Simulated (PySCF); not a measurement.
Species: C₃H₁₀Ge₂Se.
InChI=1S/C3H10Ge2Se/c1-2-3-5-6-4/h2H,1,3,5H2,4H3

Torsions of this conformer, `[CH2:1]=[CH:2][CH2:3][GeH2:4][Se:5][GeH3:6]`: C1–C2–C3–Ge4 100°, C2–C3–Ge4–Se5 176°, C3–Ge4–Se5–Ge6 -76°.

The closed-shell ground state was solved at several levels (PySCF, density fitting, gas phase). One conformer (not necessarily the lowest) at the PBE0-D3(BJ)/def2-SVP geometry, without solvent, vibrations or thermal averaging. The calculation is non-relativistic and has no spin–orbit coupling, an omission that weighs most on germanium and selenium.

```csv
level,basis functions,HOMO (eV),LUMO (eV),gap (eV),dipole (D)
CAM-B3LYP/def2-SVPD,257,-7.91,0.30,8.21,1.44
PBE0/pcSseg-1,224,-6.72,-0.43,6.29,1.44
```

Problem. What might B3LYP/pcJ-1 (pcSseg-1 on Ge, pcSseg-1 on Se) (304 basis functions) give for the same quantities?

Solution. HOMO -6.46 eV, LUMO -0.63 eV, gap 5.83 eV, dipole 1.36 D.

Problem. Over all these levels, which gives the widest orbital gap and which the narrowest?

Solution. CAM-B3LYP/def2-SVPD (range-separated hybrid) has the widest, 8.21 eV, and B3LYP/pcJ-1 (pcSseg-1 on Ge, pcSseg-1 on Se) (global hybrid, 20 % exact exchange) the narrowest, 5.83 eV. Functional and basis both differ between the two, so the spread mixes both effects.

Problem. How far do the dipole and the HOMO energy spread over the levels?

Solution. The dipole runs from 1.36 to 1.44 D (mean 1.41 D) and the HOMO from -7.91 to -6.46 eV.

Time and hardware: 3 timed runs behind this (inputs of 16 atoms) took 64 s to 6.1 min of wall time each, on one thread (processor not recorded). Of these: PBE0/pcSseg-1 NMR shielding, 64 s; TDDFT CAM-B3LYP/def2-SVPD, 6.1 min. The times give a sense of scale, and aren't a controlled comparison.
